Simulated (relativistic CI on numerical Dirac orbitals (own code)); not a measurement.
**Inner-shell lines of Re59+**

Calculated at this level of theory: Dirac-Coulomb-Breit CI, KLI orbitals optimised for each configuration, QED by a radiative potential, unscaled Slater integrals (own radial code, finite nucleus).

Configurations in the expansion (outside the closed core 1s2 2s2): 2p6.3s2.3p4, 2p5.3s2.3p4.3d, 2p5.3s2.3p4.4s, 2p5.3s2.3p4.4d, 2p5.3s.3p5.3d, 2p5.3s.3p5.4d, 2p5.3s.3p5.4s. Levels of other configurations are missing.

The table holds the strongest lines. The upper levels have an inner-shell vacancy. Auger decay, open to those above the ionisation limit, is not computed, and radiative decays to configurations outside the model are missing too. Absolute energies can be off by a few tenths of a per cent, so close lines can change order. LS names give the leading component, which can be well under half, for lower levels too. Brackets number the levels in order of energy.

```tsv
λ (Å)	Upper	Lower	A (s⁻¹)	gA (s⁻¹)
1.35553	2p5.3s2.3p4.3d 3D°_3 [32]	2p6.3s2.3p4 3P_2 [1]	7.14e+14	5.00e+15
1.35339	2p5.3s2.3p4.3d 1F°_3 [89]	2p6.3s2.3p4 1D_2 [4]	1.39e+15	9.76e+15
1.35298	2p5.3s2.3p4.3d 3D°_2 [87]	2p6.3s2.3p4 3P_1 [3]	1.88e+15	9.40e+15
1.35259	2p5.3s2.3p4.3d 3D°_3 [38]	2p6.3s2.3p4 3P_2 [1]	1.20e+15	8.39e+15
1.35203	2p5.3s2.3p4.3d 1P°_1 [43]	2p6.3s2.3p4 1S_0 [2]	2.43e+15	7.30e+15
1.35115	2p5.3s2.3p4.3d 3P°_2 [40]	2p6.3s2.3p4 3P_2 [1]	2.39e+15	1.19e+16
1.35084	2p5.3s2.3p4.3d 1D°_2 [93]	2p6.3s2.3p4 1D_2 [4]	2.06e+15	1.03e+16
1.35077	2p5.3s2.3p4.3d 3S°_1 [90]	2p6.3s2.3p4 3P_1 [3]	2.46e+15	7.38e+15
1.35071	2p5.3s2.3p4.3d 3S°_1 [41]	2p6.3s2.3p4 3P_2 [1]	2.40e+15	7.20e+15
1.35068	2p5.3s2.3p4.3d 3D°_1 [161]	2p6.3s2.3p4 3P_0 [5]	2.72e+15	8.16e+15
1.34977	2p5.3s2.3p4.3d 3P°_1 [97]	2p6.3s2.3p4 1D_2 [4]	1.52e+15	4.57e+15
1.34933	2p5.3s2.3p4.3d 1F°_3 [99]	2p6.3s2.3p4 1D_2 [4]	1.21e+15	8.50e+15
1.34822	2p5.3s2.3p4.3d 3D°_3 [44]	2p6.3s2.3p4 3P_2 [1]	6.24e+14	4.37e+15
1.34809	2p5.3s2.3p4.3d 3P°_2 [98]	2p6.3s2.3p4 3P_1 [3]	4.22e+14	2.11e+15
1.1793	2p5.3s2.3p4.3d 3P°_1 [219]	2p6.3s2.3p4 3P_1 [3]	9.83e+14	2.95e+15
1.17914	2p5.3s2.3p4.3d 3F°_2 [197]	2p6.3s2.3p4 3P_2 [1]	1.06e+15	5.32e+15
1.17912	2p5.3s2.3p4.3d 1F°_3 [221]	2p6.3s2.3p4 1D_2 [4]	1.29e+15	9.04e+15
1.17878	2p5.3s2.3p4.3d 3P°_1 [198]	2p6.3s2.3p4 3P_2 [1]	1.53e+15	4.60e+15
1.17863	2p5.3s2.3p4.3d 3D°_2 [220]	2p6.3s2.3p4 3P_1 [3]	9.63e+14	4.82e+15
1.1784	2p5.3s2.3p4.3d 3D°_1 [201]	2p6.3s2.3p4 1S_0 [2]	1.54e+15	4.62e+15
1.17838	2p5.3s2.3p4.3d 3D°_3 [199]	2p6.3s2.3p4 3P_2 [1]	1.65e+15	1.15e+16
1.17815	2p5.3s2.3p4.3d 3F°_2 [200]	2p6.3s2.3p4 3P_2 [1]	5.58e+14	2.79e+15
1.17725	2p5.3s2.3p4.3d 3P°_1 [223]	2p6.3s2.3p4 1D_2 [4]	9.09e+14	2.73e+15
1.17691	2p5.3s2.3p4.3d 3D°_1 [275]	2p6.3s2.3p4 3P_0 [5]	1.65e+15	4.95e+15
1.17681	2p5.3s2.3p4.3d 3P°_2 [224]	2p6.3s2.3p4 1D_2 [4]	9.79e+14	4.89e+15
1.17569	2p5.3s2.3p4.3d 3F°_3 [226]	2p6.3s2.3p4 1D_2 [4]	3.52e+14	2.47e+15
1.17566	2p5.3s2.3p4.3d 3P°_2 [224]	2p6.3s2.3p4 3P_1 [3]	5.95e+14	2.97e+15
1.05109	2p5.3s2.3p4.4d 3D°_3 [329]	2p6.3s2.3p4 3P_2 [1]	5.50e+14	3.85e+15
1.05077	2p5.3s2.3p4.4d 3P°_2 [330]	2p6.3s2.3p4 3P_2 [1]	6.77e+14	3.39e+15
1.05064	2p5.3s2.3p4.4d 3P°_1 [331]	2p6.3s2.3p4 3P_2 [1]	7.80e+14	2.34e+15
1.05041	2p5.3s2.3p4.4d 1P°_1 [347]	2p6.3s2.3p4 1S_0 [2]	6.79e+14	2.04e+15
1.04789	2p5.3s2.3p4.4d 1F°_3 [422]	2p6.3s2.3p4 1D_2 [4]	4.84e+14	3.39e+15
1.04785	2p5.3s2.3p4.4d 3D°_1 [497]	2p6.3s2.3p4 3P_0 [5]	9.47e+14	2.84e+15
1.04785	2p5.3s2.3p4.4d 1D°_2 [423]	2p6.3s2.3p4 1D_2 [4]	5.42e+14	2.71e+15
1.04757	2p5.3s2.3p4.4d 3D°_2 [420]	2p6.3s2.3p4 3P_1 [3]	4.24e+14	2.12e+15
```

Timing: the run behind this needed 1.9 s of wall time on one thread (processor not recorded).
